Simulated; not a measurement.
Someone proposes this structure and relaxes it. MoO2Cl2, start shape: square pyramidal with the centre at the apex.

```xyz
5

Mo     0.1044     0.1044     0.7623
O      1.8868     0.1044    -0.0688
O      0.1044     1.8868    -0.0688
Cl    -2.2001     0.1044    -0.3123
Cl     0.1044    -2.2001    -0.3123
```
Charge 0, spin multiplicity 1.

### Question
Where does a relaxation with B3LYP (VWN5)/def2-TZVP with def2 ECPs, restricted take it?

### Answer
After 9 energy evaluations the energy has fallen by 397.3 kJ/mol and the intended bonds are there, in a shape that is four-coordinate with largest angles of 163° and 163°, trans Cl/O, Cl/O. The end point (Cs): first-order saddle, 231i cm⁻¹. The lowest imaginary mode moves mainly O2, O3. The symmetry of the start probably held the run here.
Pushed off the saddle, the structure relaxes by a further 363.0 kJ/mol and now the bonds are those of the previous point, in a shape that is tetrahedral (now against before: Cl–Mo 2.26 against 2.40 Å; sorted bond angles differing by up to 53°). The end point (C2v): minimum.

Final distances Mo1–O2 1.677 Å, Mo1–O3 1.677 Å, Mo1–Cl4 2.262 Å, Mo1–Cl5 2.262 Å; angles at Mo1 107, 110, 110, 110, 110, 112°.

Bonds are judged by distance (1.2 times the sum of covalent radii, 1.32 for bridging hydrogen, 1.5 where pieces are held stiffly; atoms across a flat four-ring of two O, N, S or halogen bridges, and doubly bridged s-block atoms, are not joined).
